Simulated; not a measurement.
A set of 12 reactions (substitution), with CCSD(T)/CBS values in kJ/mol:

| reaction | ΔE |
| --- | --- |
| `C=CC(=C)O` + H₂Te → `C=CC(=C)[TeH]` + H₂O | -30.6 |
| `CB(C)C` + `BO[SiH2]S` → `BO[SiH2]SC` + `CBC` | 61.3 |
| `[BH2][SnH]([CH3])[SiH3]` + `[NH2][Mg][SH]` → `C[S][Mg][NH2]` + `[BH2][SnH2][SiH3]` | 59.9 |
| `NB(O)C=O` + NH₃ → `NC=O` + `NBO` | -37.6 |
| `CC[SiH](F)I` + `BN[SiH3]` → `BN([SiH3])CC` + `F[SiH2]I` | 74.8 |
| `[NH2][GaH][CH2]Cl` + H–F → `[NH2][GaH][CH2]F` + HCl | 47.7 |
| `FCCOCF` + NH₃ → `NCOCF` + `CF` | 24.7 |
| `[CH3][AlH][SiH](C)S` + `O[SiH2][O][GeH3]` → `CO[SiH2][O][GeH3]` + `[CH3][AlH][SiH2]S` | 100.2 |
| `C/C=C/C(F)F` + NH₃ → `C/C=C/N` + `FCF` | 38.9 |
| `BCN[SiH3]` + `C=N` → `C=NCN[SiH3]` + BH₃ | 41.3 |
| `CB(C)C=O` + `N[SiH3]` → `O=CN[SiH3]` + `CBC` | -45.8 |
| `OC[SiH2][SiH3]` + `C[SeH]` → `C[Se]CO` + `[SiH3][SiH3]` | 0.5 |

Gas-phase electronic energies from the program, PBE0-D4/def2-TZVP geometries. CCSD(T)/CBS is the MP2 limit (def2-TZVPP, def2-QZVPP) plus CCSD(T) − MP2 in def2-TZVPP, frozen cores. This one scheme is used for every species. Double bonds are as drawn, so ΔE can hold a change between cis and trans. Functionals use def2-TZVPP. B3LYP here is the variant with VWN-RPA as its local correlation; programs differ in this. Elements past krypton have def2 core potentials. For Ga, Ge, I, Mg, Se, Sn, Te outer-core shells are correlated without core-valence functions, which leaves a few kJ/mol of doubt a bond. Scalar relativity is left out up to krypton. One conformer a species, not always the lowest.

Task: Give the mean, mean absolute and largest difference (level minus CCSD(T)/CBS, kJ/mol) for: PBE-D4, r2SCAN-D4, PBE0-D4, B3LYP-D4, B2PLYP, PBE, r2SCAN, PBE0, B3LYP, HF/def2-TZVPP, MP2/def2-TZVPP, MP2/def2-QZVPP, SCS-MP2/def2-QZVPP, CCSD/CBS(def2). (Best estimate.)

Result: the program gave:
| level | mean | mean absolute | largest |
| --- | --- | --- | --- |
| PBE-D4 | -3.7 | 7.7 | 18.3 |
| r2SCAN-D4 | -2.1 | 7.7 | 24.9 |
| PBE0-D4 | -2.4 | 6.8 | 19.7 |
| B3LYP-D4 | -4.1 | 7.2 | 18.2 |
| B2PLYP | -3.0 | 6.1 | 18.2 |
| PBE | -3.5 | 9.3 | 25.7 |
| r2SCAN | -2.1 | 8.3 | 26.6 |
| PBE0 | -2.3 | 8.7 | 26.3 |
| B3LYP | -3.7 | 9.9 | 30.6 |
| HF/def2-TZVPP | -4.5 | 11.8 | 40.6 |
| MP2/def2-TZVPP | -1.5 | 3.9 | -6.7 |
| MP2/def2-QZVPP | -0.9 | 4.3 | -11.8 |
| SCS-MP2/def2-QZVPP | -2.4 | 2.4 | -4.8 |
| CCSD/CBS(def2) | 0.5 | 1.5 | 5.2 |

The largest T1 diagnostic in the set is 0.016, for `NC=O` (customary mark 0.02).

CCSD(T)/CBS is a level of theory with its own doubt, and the functionals carry their triple-zeta basis error, so these figures describe this set and don't rank the functionals.

Wall times of runs on species here (2 to 15 atoms): PBE-D4/def2-TZVPP single point (45 runs), 0.2 to 8.5 s each on 2 to 4 threads, plus one NVIDIA H100 GPU for one of the runs; r2SCAN-D4/def2-TZVPP single point (45 runs), 0.45 to 11 s each on 2 to 4 threads, plus one NVIDIA H100 GPU for one of the runs; PBE0-D4/def2-TZVP relaxation (45 runs), 0.65 s to 3.5 min each on 2 to 4 threads, plus one NVIDIA H100 GPU for 3 of the runs; PBE0-D4/def2-TZVP vibrational analysis (32 runs), 0.8 s to 7.2 min each on 2 to 4 threads. They ran on various AMD EPYC, Arm Neoverse and Intel Xeon processors (where recorded). Some hosts and some GPUs were shared with other jobs. The program was a development build.
